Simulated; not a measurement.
Start from `COB(F)F` and change one element to get `C[O][In]([F])[F]`.

PBE0-D4/def2-TZVP geometries, multiplicity 1. Each molecule was computed in one conformer, which needn't be the lowest.

Elements past krypton have def2 core potentials.

| property | `COB(F)F` |
| --- | --- |
| HOMO energy (B3LYP/def2-TZVPP) / eV | -9.18 |
| LUMO energy (ωB97M-V/def2-TZVPP) / eV | 2.02 |
| HOMO energy (PBE0/def2-TZVPP) / eV | -9.43 |
| HOMO–LUMO gap (PBE0/def2-TZVPP) / eV | 10.19 |
| HOMO–LUMO gap (B3LYP/def2-TZVPP) / eV | 9.58 |
| HOMO–LUMO gap (PBE/def2-TZVPP) / eV | 7.76 |

Q: What does the change do to each property? (Best estimate.)

A: Computed: 
```csv
property,`C[O][In]([F])[F]`,shift
HOMO energy (B3LYP/def2-TZVPP) / eV,-8.31,0.87
LUMO energy (ωB97M-V/def2-TZVPP) / eV,-0.80,-2.82
HOMO energy (PBE0/def2-TZVPP) / eV,-8.52,0.91
HOMO–LUMO gap (PBE0/def2-TZVPP) / eV,5.74,-4.45
HOMO–LUMO gap (B3LYP/def2-TZVPP) / eV,5.15,-4.43
HOMO–LUMO gap (PBE/def2-TZVPP) / eV,3.25,-4.51
```

With PBE0 the HOMO rises by 0.91 eV and the LUMO falls by 3.54 eV, so the gap narrows by about 4.45 eV. PBE moves the HOMO by 0.85 eV and ωB97M-V by 0.91 eV.

B3LYP here is the variant with VWN-RPA as its local correlation; programs differ in this.

Positive LUMOs are unbound, so they and the gaps depend on the basis.

Wall times of runs on species here (8 atoms): PBE0-D4/def2-TZVPP single point (2 runs), 2.8 to 4 s each; B97M-V/def2-TZVPP single point (2 runs), 10 to 13 s each; PBE0-D4/def2-TZVP relaxation (2 runs), 45 s to 1.8 min each; PBE0-D4/def2-TZVP vibrational analysis (2 runs), 1.9 to 2.9 min each. They ran on 2 to 4 threads (processor not recorded). The program was a development build.
